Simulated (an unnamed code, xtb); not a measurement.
# C4H4Cl2O: 10 structures ranked

10 gas-phase structures of C4H4Cl2O, from a drawn sample of its isomers (lower ones may exist). Each was relaxed with GFN2-xTB; where two conformers were screened, the lower at r2SCAN-D4/def2-SVP//GFN2-xTB is listed:

A. `C=C1OCC1(Cl)Cl`, a singlet
B. `O=C/C(Cl)=C\CCl`, a singlet
C. `CC(=C=O)C(Cl)Cl`, a singlet
D. `CC(Cl)(Cl)C=C=O`, a singlet
E. `ClC1=COC[C@@H]1Cl`, a singlet
F. `C=C(Cl)O/C=C\Cl`, a singlet
G. `C/C(Cl)=C/C(=O)Cl`, a singlet
H. `C/C=C(/Cl)C(=O)Cl`, a singlet
I. `C/C(Cl)=C(\Cl)C=O`, a singlet
J. `C/C(=C/Cl)C(=O)Cl`, a singlet

Which do you expect lowest at r2SCAN-D4/def2-SVP//GFN2-xTB, and how would the others follow?

Calculated order at r2SCAN-D4/def2-SVP//GFN2-xTB: G (0.000), J (0.191), H (0.256), I (0.607), D (0.686), C (0.743), E (0.781), B (0.837), F (1.636), A (1.653) eV. Less than 1 kcal/mol parts C and E; F and A, so the order within those pairs means little.

Energies above the lowest of each column, in eV; the last columns are at r2SCAN-D4/def2-SVP geometries and were run for some of them only (a dash: not run or not comparable):

```tsv
structure	GFN2-xTB	HF/STO-3G	r2SCAN-D4/def2-SVP//GFN2-xTB	r2SCAN-D4/def2-SVP	CCSD(T)/def2-SVP + ΔMP2/def2-TZVPP
G	0.006	0.861	0.000	0.000	0.000
J	0.182	1.005	0.191	0.182	0.162
H	0.223	1.018	0.256	0.242	0.227
I	0.620	1.309	0.607	0.630	–
D	0.435	1.320	0.686	0.691	–
C	0.627	1.306	0.743	0.749	–
E	0.000	0.000	0.781	–	–
B	0.910	1.368	0.837	–	–
F	1.000	2.141	1.636	–	–
A	0.860	1.141	1.653	–	–
```

CCSD(T)/def2-SVP + ΔMP2/def2-TZVPP puts G lowest of those it was run on; HF/STO-3G picks E. Flexible structures stand in one conformer each, not always the lowest. Frequencies (GFN2-xTB) were run for G, H, J alone. ΔMP2 is the change of the MP2 energy from the smaller to the larger basis.

Over these structures GFN2-xTB departs from r2SCAN-D4/def2-SVP//GFN2-xTB by 0.290 eV on average once a common shift is removed. The r2SCAN-D4/def2-SVP//GFN2-xTB energy: about 2.7 s on a shared host (unnamed code, xtb 6.7.1).

Hardware used for the timed runs behind this: 2 threads of Intel Xeon at 2.7 GHz. The machines were shared, and the unnamed code was a development build.
